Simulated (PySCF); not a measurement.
# A survey of ²⁹Si NMR shifts

One conformer, non-relativistic Hamiltonian, no solvent, averaged over atoms made equivalent by symmetry, fast rotation or ring inversion. PBE0/pcSseg-1 with gauge-including orbitals; coordinates at the GFN2-xTB level; PySCF 2.14.

Shieldings were converted by a linear fit to measured shifts: ²⁹Si: δ = 279.94 − 0.822σ (rms 8.9 ppm, 72 shifts, 25.8 ppm with the 6 outliers that the fit left out vs TMS, solution or neat liquid). Occasional misses reach two or three times the rms, and more in compound classes unlike the fitted ones.

Question: Give the ²⁹Si shifts of `C=C1C[SiH2]O[SiH2][Si@H]1O`, `CC1=CC=C(O[SiH3])/C1=C/Cl`, `COC1=CO[SiH2][SiH2][SiH2]1`, `[SiH3]OC1=CCC=C/C1=C\Cl`, `CNC(C)(C)[Si@H](C#N)[SiH2]F`, `C/N=C/C1([Si@H](F)N[SiH3])CC1`, `C[C@H](N[SiH2]S)C1CC1`, `C#CC[SiH2]O[SiH2]O[SiH3]`, `C=C(CN(C)C)S[SiH3]`, `CNC[C@@H]([SiH3])[Si@@H](F)CC#N`.

Answer: 
```csv
compound,environment,δ (ppm)
[CH2:1]=[C:2]1[CH2:3][SiH2:4][O:5][SiH2:6][Si@H:7]1[OH:8],"Si7: silicon bonded to C, O, Si, H, in a 6-membered ring",-14.1
[CH2:1]=[C:2]1[CH2:3][SiH2:4][O:5][SiH2:6][Si@H:7]1[OH:8],"Si4: silicon bonded to C, O, 2 H, in a 6-membered ring",-20.5
[CH2:1]=[C:2]1[CH2:3][SiH2:4][O:5][SiH2:6][Si@H:7]1[OH:8],"Si6: silicon bonded to O, Si, 2 H, in a 6-membered ring",-26.4
CC1=CC=C(O[SiH3])/C1=C/Cl,"silicon bonded to O, 3 H",-39.2
[CH3:1][O:2][C:3]1=[CH:4][O:5][SiH2:6][SiH2:7][SiH2:8]1,"Si6: silicon bonded to O, Si, 2 H, in a 6-membered ring",-30.8
[CH3:1][O:2][C:3]1=[CH:4][O:5][SiH2:6][SiH2:7][SiH2:8]1,"Si8: silicon bonded to C, Si, 2 H, in a 6-membered ring",-82.6
[CH3:1][O:2][C:3]1=[CH:4][O:5][SiH2:6][SiH2:7][SiH2:8]1,"Si7: silicon bonded to 2 Si, 2 H, in a 6-membered ring",-113.9
[SiH3]OC1=CCC=C/C1=C\Cl,"silicon bonded to O, 3 H",-41.6
[CH3:1][NH:2][C:3]([CH3:4])([CH3:5])[Si@H:6]([C:7]#[N:8])[SiH2:9][F:10],"Si9: silicon bonded to F, Si, 2 H",-4.3
[CH3:1][NH:2][C:3]([CH3:4])([CH3:5])[Si@H:6]([C:7]#[N:8])[SiH2:9][F:10],"Si6: silicon bonded to 2 C, Si, H",-47.8
[CH3:1]/[N:2]=[CH:3]/[C:4]1([Si@H:5]([F:6])[NH:7][SiH3:8])[CH2:9][CH2:10]1,"Si5: silicon bonded to C, F, N, H",-15.1
[CH3:1]/[N:2]=[CH:3]/[C:4]1([Si@H:5]([F:6])[NH:7][SiH3:8])[CH2:9][CH2:10]1,"Si8: silicon bonded to N, 3 H",-53.8
C[C@H](N[SiH2]S)C1CC1,"silicon bonded to N, S, 2 H",-33.6
[CH:1]#[C:2][CH2:3][SiH2:4][O:5][SiH2:6][O:7][SiH3:8],"Si4: silicon bonded to C, O, 2 H",-29.7
[CH:1]#[C:2][CH2:3][SiH2:4][O:5][SiH2:6][O:7][SiH3:8],"Si8: silicon bonded to O, 3 H",-43.3
[CH:1]#[C:2][CH2:3][SiH2:4][O:5][SiH2:6][O:7][SiH3:8],"Si6: silicon bonded to 2 O, 2 H",-44.8
C=C(CN(C)C)S[SiH3],"silicon bonded to S, 3 H",-71.0
[CH3:1][NH:2][CH2:3][C@@H:4]([SiH3:5])[Si@@H:6]([F:7])[CH2:8][C:9]#[N:10],"Si6: silicon bonded to 2 C, F, H",6.4
[CH3:1][NH:2][CH2:3][C@@H:4]([SiH3:5])[Si@@H:6]([F:7])[CH2:8][C:9]#[N:10],"Si5: silicon bonded to C, 3 H",-78.5
```

Timing: 10 timed runs behind this (PBE0/pcSseg-1 NMR shielding; inputs of 18 to 23 atoms) took 55 s to 2.4 min of wall time each (median 85 s), on one thread of various Arm Neoverse processors. The hosts were shared, so the times are rough.
